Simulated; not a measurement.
The numbers below are computed, except where a source is named.
All-electron atom: the chlorine ion Cl4+ in [Ne] 3s2 3p1. Code: a radial shooting solver on a logarithmic mesh with Libxc functionals. Model: scalar-relativistic Kohn-Sham, PBEsol, spin-polarised, spherical densities, point nucleus; open shells are filled with parallel spins first.

Normalised radial functions P(r) = r R(r), r in bohr:

| r | 2s down | 3p down | 3d up |
|---|---|---|---|
| 0.004781 | 0.1723 | 0.0013 | 0.0000 |
| 0.006853 | 0.2375 | 0.0026 | 0.0000 |
| 0.009822 | 0.3222 | 0.0052 | 0.0000 |
| 0.01397 | 0.4243 | 0.0102 | 0.0001 |
| 0.02002 | 0.5431 | 0.0197 | 0.0002 |
| 0.02869 | 0.6591 | 0.0374 | 0.0004 |
| 0.04113 | 0.7350 | 0.0691 | 0.0012 |
| 0.05895 | 0.7076 | 0.1222 | 0.0032 |
| 0.08449 | 0.4953 | 0.2034 | 0.0083 |
| 0.1211 | 0.0374 | 0.3105 | 0.0206 |
| 0.1722 | -0.6096 | 0.4158 | 0.0470 |
| 0.2468 | -1.2632 | 0.4622 | 0.1018 |
| 0.3538 | -1.5691 | 0.3539 | 0.2013 |
| 0.5071 | -1.3270 | 0.0276 | 0.3581 |
| 0.7268 | -0.7386 | -0.4503 | 0.5606 |
| 1.042 | -0.2443 | -0.8392 | 0.7492 |
| 1.493 | -0.0404 | -0.8606 | 0.7903 |
| 2.123 | -0.0027 | -0.5234 | 0.5880 |
| 3.043 | 0.0000 | -0.1671 | 0.2689 |
| 4.362 | 0.0000 | -0.0223 | 0.0613 |

2s down: eigenvalue -315.69 eV, 1 radial node at r = 0.124 bohr, <r> = 0.443 bohr, 90 % of the charge inside 0.692 bohr. 3p down (empty): eigenvalue -58.414 eV, 1 radial node at r = 0.519 bohr, <r> = 1.45 bohr, 90 % of the charge inside 2.18 bohr. 3d up (empty): eigenvalue -40.180 eV, 0 radial nodes, <r> = 1.61 bohr, 90 % of the charge inside 2.51 bohr.

The calculation behind this took 0.14 s of wall time on one thread (processor not recorded).
